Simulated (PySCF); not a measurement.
Job file and geometry (Å, from GFN2-xTB) of an NMR shielding run on SMILES CC[C@@](F)(C#N)[SiH2]F, C₄H₇F₂NSi, PySCF 2.14.0, density-fitted response routines, GIAO PBE0/pcSseg-1 NMR shielding, non-relativistic, gas phase; density fitting, a coarse starting grid and PySCF grid level 2 are the driver's defaults:

```
$ OMP_NUM_THREADS=1 python probes_run.py task.json out

{"job": {"kind": "nmr", "xc": "PBE0", "basis": "pcSseg-1"}, "charge": 0, "multiplicity": 1}
C      1.713297     0.147823     0.125919
C      0.703556    -0.547007    -0.775776
C     -0.698297    -0.576720    -0.156018
F     -1.551450    -1.238991    -1.053933
C     -0.686397    -1.322628     1.077848
N     -0.675842    -1.881807     2.075467
Si    -1.496405     1.168897     0.130015
F     -0.945828     2.073571    -1.079435
H      1.453511     1.196222     0.261615
H      1.751946    -0.330959     1.102653
H      2.702623     0.097374    -0.321924
H      0.634057    -0.030195    -1.735331
H      1.018356    -1.576572    -0.969161
H     -2.928107     1.045196    -0.050122
H     -0.999434     1.783783     1.346271
```

Task: What does the program print?

Result: 
```
coarse grid: 13544 points
cycle   1  E = -699.7968551977  dE =  8.568e-01  |g| = 8.136e-01  |ddm| = 3.472e+00
cycle   2  E = -699.5163664781  dE =  2.805e-01  |g| = 1.490e+00  |ddm| = 1.733e+00
cycle   3  E = -699.9092150506  dE = -3.928e-01  |g| = 2.264e-01  |ddm| = 1.199e+00
cycle   4  E = -699.9188846034  dE = -9.670e-03  |g| = 8.301e-02  |ddm| = 1.922e-01
cycle   5  E = -699.9201761370  dE = -1.292e-03  |g| = 2.177e-02  |ddm| = 6.980e-02
cycle   6  E = -699.9202736717  dE = -9.753e-05  |g| = 3.628e-03  |ddm| = 1.938e-02
cycle   7  E = -699.9202764847  dE = -2.813e-06  |g| = 1.048e-03  |ddm| = 3.771e-03
final grid: 128568 points
cycle   8  E = -699.9787233917  dE = -4.042e-05  |g| = 8.443e-03  |ddm| = 3.346e-02
cycle   9  E = -699.9787119667  dE =  1.142e-05  |g| = 1.168e-02  |ddm| = 1.550e-02
cycle  10  E = -699.9787393001  dE = -2.733e-05  |g| = 1.202e-03  |ddm| = 8.564e-03
cycle  11  E = -699.9787395333  dE = -2.332e-07  |g| = 2.587e-04  |ddm| = 1.052e-03
cycle  12  E = -699.9787395442  dE = -1.090e-08  |g| = 7.722e-05  |ddm| = 2.249e-04
cycle  13  E = -699.9787395449  dE = -7.103e-10  |g| = 5.520e-05  |ddm| = 9.618e-05
cycle  14  E = -699.9787395455  dE = -6.094e-10  |g| = 1.411e-05  |ddm| = 4.224e-05
converged SCF energy = -699.9787395455

GIAO shielding tensors (ppm)
atom      isotropic    diamagn.    paramagn.     s11        s22        s33       span
  0 C      175.396     250.626     -75.230    169.942    170.502    185.742     15.800
  1 C      153.292     246.813     -93.521    131.213    158.345    170.317     39.104
  2 C       97.918     248.734    -150.817     56.697     87.146    149.910     93.214
  3 F      378.935     472.414     -93.479    329.120    377.633    430.052    100.933
  4 C       65.866     262.528    -196.661    -51.716    -46.906    296.221    347.937
  5 N      -56.589     339.502    -396.091   -222.925   -190.864    244.022    466.948
  6 Si     345.905     877.736    -531.830    315.311    328.459    393.945     78.634
  7 F      400.980     469.516     -68.536    378.867    384.293    439.780     60.913
  8 H       30.803      31.585      -0.782     25.827     30.285     36.296     10.469
  9 H       30.394      31.354      -0.960     25.896     29.642     35.645      9.748
 10 H       30.308      28.868       1.440     25.821     27.045     38.058     12.237
 11 H       29.148      30.978      -1.831     26.058     27.696     33.688      7.630
 12 H       29.379      30.110      -0.730     25.085     28.190     34.863      9.778
 13 H       26.436      28.036      -1.600     22.906     24.997     31.404      8.498
 14 H       26.505      29.166      -2.661     24.094     24.882     30.539      6.446
```

Task: Turn these shieldings into chemical shifts. Referencing at the same level of theory: ¹³C (σref 186.93), ²⁹Si (σref 349.16), ¹H (σref 31.72) against TMS; CFCl3 for ¹⁹F (σref 170.95); NH3 for ¹⁵N (σref 267.73).

Result: Averaging equivalent atoms: C 4: 121.1; C 2: 89.0; C 1: 33.6; C 0: 11.5; F 3: -208.0; F 7: -230.0; N 5: 324.3; Si 6: 3.3; H 13: 5.28; H 14: 5.21; H 11: 2.57; H 12: 2.34; H 8/9/10: 1.22 ppm. Unscaled 19F shifts against computed CFCl3 carry errors that often reach 10 to 50 ppm. Experimental scales use liquid or dissolved standards, which lie at an offset from isolated NH3 (liquid NH3: subtract about 20 ppm). Unscaled 15N shifts of sp2 nitrogen come out 20 to 40 ppm too high even then.

Size and cost of the density-fitted run: 178 basis functions, 26 s wall time on 1 thread of an Arm Neoverse V1, shared host; peak memory 0.81 GiB.
